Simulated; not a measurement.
Reaction (ligand exchange at the Si–N bond): `NCN[SiH2]N` + `N[SiH](N)F` → `N[SiH2]N[SiH](N)F` + `NCN`

Computed with an electronic-structure code on PBE0-D4/def2-TZVP structures; ΔE is electronic, products minus reactants. CCSD(T)/CBS adds triple-zeta CCSD(T) − MP2 to the extrapolated MP2 energy (def2 sets, frozen cores). DFT in def2-TZVPP. Each species was taken in one conformer, which may not be the lowest.

```json
{"species": "`NCN[SiH2]N`", "r2SCAN-D4 energy (Eh)": "-497.27274"}
{"species": "`N[SiH](N)F`", "r2SCAN-D4 energy (Eh)": "-501.97012"}
{"species": "`N[SiH2]N[SiH](N)F`", "r2SCAN-D4 energy (Eh)": "-848.06129"}
{"species": "`NCN`", "r2SCAN-D4 energy (Eh)": "-151.18557"}
```

(1) Work out ΔE.

Largest T1 diagnostic among the species: 0.011.

Results:

(1) ΔE = (-848.06129) + (-151.18557) − (-497.27274) − (-501.97012) = -0.00400 Eh = -10.5 kJ/mol. CCSD(T)/CBS gives -10.1 kJ/mol.

The D4 term adds −6.1 kJ/mol with B3LYP and −3.3 kJ/mol with PBE0; it sums over pairs of atoms, weighted by their polarisabilities, and B3LYP, whose exchange is more repulsive, gets the larger term. In def2-TZVPP, CCSD(T) changes the Hartree–Fock value by −5.5 kJ/mol (the triples alone add −1.1 kJ/mol) and MP2 changes it by −4.2 kJ/mol.

B3LYP here is the variant with VWN-RPA as its local correlation; programs differ in this.

Wall times of runs on species here (9 to 14 atoms): PBE0-D4/def2-TZVPP single point (4 runs), 1.8 to 3.2 s each on 2 to 4 threads, plus one NVIDIA H100 GPU for one of the runs; PBE0-D4/def2-TZVP vibrational analysis (2 runs), 65 s to 1.8 min each on 2 threads. They ran on various AMD EPYC and Arm Neoverse processors (where recorded). Some hosts and some GPUs were shared with other jobs. The program was a development build.
